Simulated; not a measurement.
Consider the cleavage of the Ga–B bond: `C[BH][GaH2]` + `B1CN1` → `[GaH2][N]1BC1` + `BC`.

Program: an electronic-structure code. Geometries: PBE0-D4/def2-TZVP. ΔE: electronic, gas phase. CBS: MP2 limit from def2 TZ/QZ plus the TZ coupled-cluster correction, frozen cores. This one scheme is used for every species. DFT in def2-TZVPP. B3LYP here is the variant with VWN-RPA as its local correlation; programs differ in this. For Ga outer-core shells are correlated without core-valence functions, which leaves a few kJ/mol of doubt a bond. Scalar relativity is left out up to krypton.

```csv
level,ΔE (kJ/mol),difference from CCSD(T)/CBS
PBE-D4,-68.8,15.8
BLYP-D4,-81.5,3.1
PBE0-D4,-73.8,10.8
B3LYP-D4,-83.9,0.7
r2SCANh-D4,-81.4,3.2
r2SCAN0-D4,-82.2,2.4
BHLYP-D4,-90.8,-6.2
ωB97X-V,-83.3,1.3
ωB97M-V,-81.9,2.7
r2SCAN,-80.5,4.1
BHLYP,-88.9,-4.3
CCSD/def2-SVP,-90.2,-5.6
CCSD(T)/def2-SVP,-90.6,-6.0
MP2/def2-TZVPP,-98.3,-13.7
CCSD/def2-TZVPP,-88.8,-4.2
HF/CBS(def2),-103.3,-18.7
CCSD(T)/CBS,-84.6,0
```

Problem. What do rigid-rotor, harmonic-oscillator terms from PBE0-D4/def2-TZVP frequencies (298.15 K, 1 bar) make of the CCSD(T)/CBS value? (Best estimate.)

Solution. The program gave: ΔZPE = -3.6 kJ/mol, ΔH = -88.4 kJ/mol, ΔS = -6 J/(mol·K), ΔG = -86.7 kJ/mol.

Largest T1 diagnostic among the species: 0.014.

Leaving LDA and LC-ωPBE aside and taking each functional with its dispersion term where it has one, the values spread over 22.1 kJ/mol, from BHLYP-D4 to PBE-D4. LDA lies +4.5 kJ/mol from PBE without D4. In def2-TZVPP, CCSD(T) changes the Hartree–Fock value by +13.4 kJ/mol (the triples alone add −0.0 kJ/mol) and MP2 changes it by +3.9 kJ/mol.

CCSD(T)/CBS has its own doubt, a few kJ/mol and more with outer-core shells, so smaller differences from it don't rank the levels.

Wall times of runs on species here (7 to 9 atoms): PBE0-D4/def2-TZVPP single point (4 runs), 1.1 to 4.2 s each; PBE-D4/def2-TZVPP single point (4 runs), 1 to 3.7 s each; r2SCAN0-D4/def2-TZVPP single point (4 runs), 1.5 to 7 s each; B3LYP-D4/def2-TZVPP single point (4 runs), 1.2 to 7 s each; wB97M-V/def2-TZVPP single point (4 runs), 3.2 to 18 s each; PBE0-D4/def2-TZVP vibrational analysis (4 runs), 29 s to 3.1 min each. They ran on 2 threads of various AMD EPYC, Arm Neoverse and Intel Xeon processors (where recorded). Some hosts were shared, and the program was a development build.
